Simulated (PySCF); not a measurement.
Compound: C6H8Ge.
Numbering: `[CH:1]#[C:2][Ge@H:3]([CH3:4])[C:5]#[C:6][CH3:7]` (hydrogens: H8 on C1; H9 on Ge3; H10, H11, H12 on C4; H13, H14, H15 on C7)

The closed-shell ground state was solved at several levels (PySCF, density fitting, gas phase). Isolated species at its PBE0-D3(BJ)/def2-SVP geometry, gas phase. Relativistic effects, spin–orbit coupling among them, are left out although an element past zinc is present.

```csv
level,basis functions,HOMO (eV),LUMO (eV),gap (eV),dipole (D)
PBE0/pcSseg-1,183,-7.53,0.11,7.64,1.19
KT2/pcSseg-1,183,-6.35,-0.87,5.48,1.23
CAM-B3LYP/def2-SVPD,222,-8.86,0.89,9.75,1.15
```

**Question.** Estimate the row for B3LYP/pcJ-1 (pcSseg-1 on Ge), a basis of 283 functions; the other rows only guide the guess.

**Answer.** HOMO -7.28 eV, LUMO -0.09 eV, gap 7.19 eV, dipole 1.17 D.

**Question.** Over all these levels, which gives the widest orbital gap and which the narrowest?

**Answer.** CAM-B3LYP/def2-SVPD (range-separated hybrid) has the widest, 9.75 eV, and KT2/pcSseg-1 (GGA) the narrowest, 5.48 eV. Functional and basis both differ between the two, so the spread mixes both effects.

**Question.** How far do the dipole and the HOMO energy spread over the levels?

**Answer.** The dipole runs from 1.15 to 1.23 D (mean 1.18 D) and the HOMO from -8.86 to -6.35 eV.

Run times: 4 timed runs behind this (inputs of 15 atoms) needed 42 s to 9 min of wall time each, on one thread of Arm Neoverse N1. Among them: PBE0/pcSseg-1 NMR shielding, 42 s; KT2/pcSseg-1 NMR shielding, 52 s; TDDFT CAM-B3LYP/def2-SVPD, 9 min. The times give a sense of scale, and aren't a controlled comparison. The hosts were shared, so the times are rough.
